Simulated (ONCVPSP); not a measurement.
## Scattering properties, ONCV potential for Tm

- Element: thulium
- Generator: ONCVPSP 4.0.1
- Type: optimised norm-conserving Vanderbilt (ONCV)
- Functional: LDA (Perdew-Zunger)
- Relativity: scalar-relativistic
- Frozen core: [Kr] 4d10
- Valence charge: 23
- Reference configuration: 4f12 5s2 5p6 5d1 6s2
- Partial waves: 5s+6s: rc 1.85 bohr, ncon 4, nbas 7, qcut 5 1/bohr, 2 projectors; 5p: rc 1.60 bohr, ncon 4, nbas 8, qcut 6.1 1/bohr, 2 projectors, debl 3.9 Ha; 5d: rc 3.55 bohr, ncon 3, nbas 8, qcut 4.7 1/bohr, 1 projector; 4f: rc 0.60 bohr, ncon 4, nbas 7, qcut 20.1 1/bohr, 3 projectors, debl 1.9 Ha
- Local potential: polynomial inside 0.45 bohr (lpopt 5, dvloc0 4 Ha)
- Core correction: none

The phase is arctan(r·R′/R) of the radial function R(r), unwrapped; energies in Ha, scanned from -4 to 5 Ha. A pole is an energy at which the radial function vanishes at the test radius. The pseudo phase is shifted by a multiple of π to meet the all-electron one at the reference energy, and phase errors are pseudo minus all-electron; the curves can meet again beyond the range given. Levels narrower than the energy grid can be missing from the lists of poles. Where the grid stepped over a known ghost or core level, its pole and its step of π were put in at the level’s energy.

```json
{"channel": "s", "radius (bohr)": "1.88", "reference energy (Ha)": "-0.17", "poles, all-electron": "-1.69", "poles, pseudo": "-2.88, -1.69", "unbroken range about the reference energy with phases within 0.05 rad": "above -2.8", "phase error 1 Ha above the reference energy (rad)": "+0.002"}
{"channel": "p", "radius (bohr)": "1.62", "reference energy (Ha)": "-1.12", "poles, all-electron": "0.61", "poles, pseudo": "0.61", "unbroken range about the reference energy with phases within 0.05 rad": "the whole range", "phase error 1 Ha above the reference energy (rad)": "-0.000"}
{"channel": "d", "radius (bohr)": "3.61", "reference energy (Ha)": "-0.08", "poles, all-electron": "0.06, 1.60, 4.19", "poles, pseudo": "0.07, 1.86", "unbroken range about the reference energy with phases within 0.05 rad": "below 0.4", "phase error 1 Ha above the reference energy (rad)": "+0.088"}
{"channel": "f", "radius (bohr)": "0.61", "reference energy (Ha)": "-0.36", "poles, all-electron": "none", "poles, pseudo": "none", "unbroken range about the reference energy with phases within 0.05 rad": "the whole range", "phase error 1 Ha above the reference energy (rad)": "+0.000"}
```

Note: ghosts flagged at negative energy: s at -1451.3 eV, s at -78.5 eV, p at -751.0 eV, d at -291.2 eV, f at -354.0 eV; GHOST(+) flagged for p at 280.3 eV. A true bound ghost makes a file unfit for plane-wave use.

Phases in the p channel:

```csv
E (Ha),all-electron,pseudo
-3.98,1.150,1.149
-3.50,1.064,1.063
-3.02,0.916,0.915
-2.54,0.620,0.619
-2.06,-0.012,-0.013
-1.58,-0.765,-0.765
-1.10,-1.163,-1.163
-0.62,-1.353,-1.353
-0.14,-1.463,-1.463
0.34,-1.537,-1.537
0.82,-1.594,-1.594
1.30,-1.643,-1.643
1.78,-1.691,-1.691
2.26,-1.742,-1.742
2.74,-1.803,-1.803
3.22,-1.885,-1.885
3.70,-2.011,-2.012
4.18,-2.236,-2.241
4.66,-2.701,-2.723
```

The ONCVPSP run behind this needed 7.7 s (wall time) on one thread (processor not recorded).
